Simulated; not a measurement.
Values are calculated unless marked as measured or tabulated.
Question: The table gives one normalised radial function P(r) = r R(r) (large component) of Ra3+ in [Hg] 6p5 (r in bohr). Code: a radial shooting solver on a logarithmic mesh with Libxc functionals. Model: Dirac Kohn-Sham, Wu-Cohen GGA, spin-unpolarised, spherical densities, finite nucleus; open shells are shared between the two j in proportion to 2j + 1; Fermi nuclear charge, rms radius 5.7211 fm.

r	P
0.003091	0.0006
0.004916	0.0019
0.007819	0.0057
0.01234	0.0169
0.01962	0.0486
0.0312	0.1271
0.04923	0.2738
0.0783	0.4295
0.1245	0.3098
0.1965	-0.2785
0.3125	-0.6149
0.497	0.2367
0.7841	1.1370
1.247	0.8328
1.983	0.2115
3.129	0.0161
4.977	0.0002
7.915	0.0000

Which n and l does it have? It may be an empty orbital.

Answer: n = 5, l = 2: the number of nodes gives n - l - 1 = 2, the rise at small r points to l (for j = l - 1/2 the large component starts outside the nucleus as r^gamma with gamma = sqrt(l^2 - (Z/c)^2) = 1.89 and the r^(l+1) term takes over further out; the orbital of l - 1 with the same j starts with the same power, but with a larger coefficient, and does not steepen), and the extent must fit the shell. The curve is that of 5d3/2; the two j differ most near the nucleus, where j = l - 1/2 has the larger amplitude, and in heavy atoms j = l - 1/2 is also the more compact. 5d3/2: eigenvalue -96.498 eV, 2 radial nodes at r = 0.163, 0.454 bohr, <r> = 0.977 bohr, 90 % of the charge inside 1.43 bohr.

Cost: the run behind this took 0.26 s of wall time on one thread (processor not recorded).
